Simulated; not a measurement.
Species: B2O2 (charge 0, triplet). 
Geometry from a B3LYP-D3(BJ)/def2-TZVP optimisation:
```xyz
4

O     -1.8211    -0.2597     0.0101
B     -0.8245     0.4771    -0.5134
B      0.7206     0.0690     0.0254
O      1.8860    -0.0817     0.2949
```
Charge 0, spin multiplicity 3.

Basis-set convergence of Hartree-Fock and CCSD correlation energies (hartree) with the program. Correlated levels leave the core frozen; radicals and triplets are spin-unrestricted; no spin-orbit term is included. No relativistic terms.

```tsv
basis	functions	E(HF)	E(corr, CCSD)
cc-pVDZ	-	-199.07525	-0.47354
cc-pVTZ	120	[?]	[?]
```

Question: Some entries are withheld; supply them.

Answer: 
- cc-pVTZ, E(HF): -199.13254
- cc-pVTZ, E(corr, CCSD): -0.58492
